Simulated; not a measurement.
Computed order of ionisation of iridium. At each step one electron was removed from each of the four highest sub-shells of the ion before, moves of one valence electron (up to charge 6) and the configuration listed by NIST were tried, and the lowest configuration was kept. Level of theory: scalar-relativistic Kohn-Sham, r2SCAN, spin-polarised, spherical densities, finite nucleus; meta-GGA in the generalised Kohn-Sham scheme; Fermi nuclear charge, rms radius of each element as measured or else 0.836 A^(1/3) + 0.57 fm (a radial shooting solver on a logarithmic mesh with Libxc functionals). Open shells are filled with parallel spins first.

Ir: lowest configuration found [Xe] 4f14 5d8 6s1; NIST configuration [Xe] 4f14 5d7 6s2 lies 0.062 eV higher; margin to the next tried (eV) 0.062; IE (eV) 8.882; NIST IE (eV) 8.967; kind exp.
Ir+: lowest configuration found [Xe] 4f14 5d7 6s1; NIST configuration same; margin to the next tried (eV) 0.578; IE (eV) 18.163; NIST IE (eV) 17.0; kind semi-emp.
Ir2+: lowest configuration found [Xe] 4f14 5d7; NIST configuration same; margin to the next tried (eV) 0.791; IE (eV) 28.707; NIST IE (eV) 28; kind theory
Ir3+: lowest configuration found [Xe] 4f14 5d6; NIST configuration same; margin to the next tried (eV) 2.167; IE (eV) 40.686; NIST IE (eV) 40; kind theory
Ir4+: lowest configuration found [Xe] 4f14 5d5; NIST configuration same; margin to the next tried (eV) 10.148; IE (eV) 59.655; NIST IE (eV) 57; kind theory
Ir5+: lowest configuration found [Xe] 4f14 5d4; NIST configuration same; margin to the next tried (eV) 13.185; IE (eV) 74.265; NIST IE (eV) 72; kind theory
Ir6+: lowest configuration found [Xe] 4f14 5d3; NIST configuration same; margin to the next tried (eV) 16.327; IE (eV) 89.509; NIST IE (eV) 89; kind theory
Ir7+: lowest configuration found [Xe] 4f14 5d2; NIST configuration same; margin to the next tried (eV) 52.408; IE (eV) 105.28; NIST IE (eV) 105; kind theory
Ir8+: lowest configuration found [Xe] 4f14 5d1; NIST configuration same; margin to the next tried (eV) 54.877; IE (eV) 121.38; NIST IE (eV) 123; kind semi-emp.
Ir9+: lowest configuration found [Xe] 4f14; NIST configuration same; margin to the next tried (eV) 57.672; IE (eV) 198.58; NIST IE (eV) 195; kind semi-emp.
Ir10+: lowest configuration found [Kr] 4d10 4f14 5s2 5p5; NIST configuration same; margin to the next tried (eV) 22.088; IE (eV) 218.25; NIST IE (eV) 217; kind theory
Ir11+: lowest configuration found [Kr] 4d10 4f14 5s2 5p4; NIST configuration same; margin to the next tried (eV) 26.651; IE (eV) 237.85; NIST IE (eV) 240; kind theory
Ir12+: lowest configuration found [Kr] 4d10 4f14 5s2 5p3; NIST configuration same; margin to the next tried (eV) 31.816; IE (eV) 265.63; NIST IE (eV) 264; kind theory
Ir13+: lowest configuration found [Kr] 4d10 4f14 5s2 5p2; NIST configuration same; margin to the next tried (eV) 29.256; IE (eV) 286.57; NIST IE (eV) 303; kind theory

Reference values: NIST Atomic Spectra Database (exp. = measured, semi-emp. = semi-empirical, theory = theoretical value adopted there). Open shells are spherical and high-spin; term and fine-structure splittings are not resolved. Spin-orbit splitting is averaged out at the scalar-relativistic level.

Time and hardware: 15 timed runs behind this took 0.29 to 0.35 s of wall time each (median 0.3 s), on one thread (processor not recorded).
